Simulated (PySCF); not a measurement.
TiH4, SMILES [TiH4], multiplicity 1. Atoms are numbered in the order given.

```xyz
5

Ti     0.0000     0.0000     0.0000
H      0.9798     0.9798     0.9798
H     -0.9798     0.9798    -0.9798
H     -0.9798    -0.9798     0.9798
H      0.9798    -0.9798    -0.9798
```

Geometry optimised at B3LYP-D3(BJ)/def2-TZVPD. The spin state was assumed, not searched.

Calculation: HF/def2-TZVPD in PySCF.

Mulliken values depend strongly on the basis, most of all with diffuse functions as here. ESP charges are fitted to the potential on shells at 1.4 to 2.0 van der Waals radii. Atomic charges (e):

```tsv
atom	meta-Löwdin	ESP fit	Mulliken	IAO
Ti1	1.45	1.06	-0.17	1.64
H2	-0.36	-0.27	0.04	-0.41
H3	-0.36	-0.27	0.04	-0.41
H4	-0.36	-0.27	0.04	-0.41
H5	-0.36	-0.27	0.04	-0.41
```
